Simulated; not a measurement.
Consider the formal exchange of groups at the Si–C bond: `O=C[SiH2]CS` + `F[SiH3]` → `O=C[SiH2][SiH2]F` + CH₃SH.

Isolated molecules relaxed with PBE0-D4/def2-TZVP; ΔE leaves out vibrations. CCSD(T)/CBS is the MP2 limit (def2-TZVPP, def2-QZVPP) plus CCSD(T) − MP2 in def2-TZVPP, frozen cores. This one scheme is used for every species. DFT in def2-TZVPP. B3LYP here is the variant with VWN-RPA as its local correlation; programs differ in this. One conformer a species, not always the lowest.

(1) Is it downhill or uphill in electronic energy at CCSD(T)/CBS, and by how much? (An estimate is asked.)

(2) What do these levels give: PBE-D4, B3LYP-D4, ωB97X-V, r2SCAN, PBE0, B3LYP, HF/def2-TZVPP, CCSD(T)/def2-TZVPP, MP2/def2-QZVPP, HF/CBS(def2), MP2/CBS(def2), CCSD/CBS(def2)? (Estimate.)

Largest T1 diagnostic among the species: 0.015.

## Answers

(1) The calculation gave: Uphill: ΔE = +8.5 kJ/mol.

(2) The calculation gave: PBE-D4 -4.4, B3LYP-D4 4.5, ωB97X-V 4.1, r2SCAN 1.9, PBE0 -4.3, B3LYP -0.6, HF/def2-TZVPP 4.9, CCSD(T)/def2-TZVPP 8.5, MP2/def2-QZVPP 17.1, HF/CBS(def2) 5.3, MP2/CBS(def2) 17.0, CCSD/CBS(def2) 7.3 kJ/mol.

In def2-TZVPP, CCSD(T) changes the Hartree–Fock value by +3.6 kJ/mol (the triples alone add +1.1 kJ/mol) and MP2 changes it by +12.1 kJ/mol. From PBE to PBE0 (25 % exact exchange), in def2-TZVPP and without D4, ΔE moves by +3.3 kJ/mol.

Wall-clock times of runs on species here (5 to 11 atoms): PBE-D4/def2-TZVPP single point (4 runs), 0.4 to 2.6 s each; wB97X-V/def2-TZVPP single point (4 runs), 0.9 to 8.5 s each; CCSD(T)/def2-QZVPP single point (2 runs), 13 to 14 s each; CCSD(T)/def2-TZVPP single point (4 runs), 1.4 s to 2.8 min each. They ran on 2 to 4 threads of various Arm Neoverse and Intel Xeon processors (where recorded). Some hosts were shared, and the program was a development build.
